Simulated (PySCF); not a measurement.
Ligands exchanged one at a time, In F-N(CH3)2. Isolated molecules, 0 K electronic values unless said otherwise. One relaxed conformer stands for each flexible species; it need not be the lowest. Strings in code marks are SMILES.

The four lowest singlet excitations (Tamm–Dancoff). Computed with TPSSh-D3(BJ)/def2-TZVP // CAM-B3LYP-D3(BJ)/def2-SVP in PySCF 2.14.0. Excitations are Tamm–Dancoff values on a coarser integration grid. The basis has no diffuse functions, so Rydberg states are missing or too high.

```json
[
 {"state": "S1", "energy (eV)": "2.99", "wavelength (nm)": "415", "oscillator strength": "0.012"},
 {"state": "S2", "energy (eV)": "4.85", "wavelength (nm)": "255", "oscillator strength": "0.044"},
 {"state": "S3", "energy (eV)": "6.03", "wavelength (nm)": "206", "oscillator strength": "0.000"},
 {"state": "S4", "energy (eV)": "6.06", "wavelength (nm)": "204", "oscillator strength": "0.215"}
]
```

Task: Which member gives these states?
A. `C[N](C)[In]([F])[N](C)C` (C–N–In–F torsion 180°, F–In–N–C torsion 180°)
B. `[F][In]([F])[F]`
C. `C[N](C)[In]([F])[F]` (C–N–In–F torsion 180°)
D. `C[N](C)[In]([N](C)C)[N](C)C`

Result: C, `C[N](C)[In]([F])[F]` (C–N–In–F torsion 180°)
